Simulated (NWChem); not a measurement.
Molecule: BNH₃F₃; SMILES of its parts B(F)(F)F.N

```xyz
8

B      0.0000     0.0000    -0.2327
F     -0.2829     1.3024    -0.5459
F     -0.9865    -0.8962    -0.5459
F      1.2694    -0.4062    -0.5459
N      0.0000     0.0000     1.4828
H      0.2428    -0.9243     1.8409
H     -0.9219     0.2519     1.8409
H      0.6791     0.6724     1.8409
```
Atoms are numbered in this order, from 1.

Program: NWChem. Pople sets run with spherical d functions. Geometry: optimised at B3LYP/6-31G* (spherical d). Level SCAN/6-31G*: energy and gradient on several grids; changes count from the extra-fine grid, which is no exact limit either.

| grid | size of the energy change (μHa) | largest change of a gradient component (μHa/bohr) | time, medium = 1 (rough) |
|---|---|---|---|
| xcoarse | 6000 | 6000 | about 1 |
| coarse | 10000 | 4000 | about 1 |
| medium | 2000 | 1000 | about 1 |
| fine | 400 | 500 | about 1 |
| xfine | < 10 | < 30 | 3 |
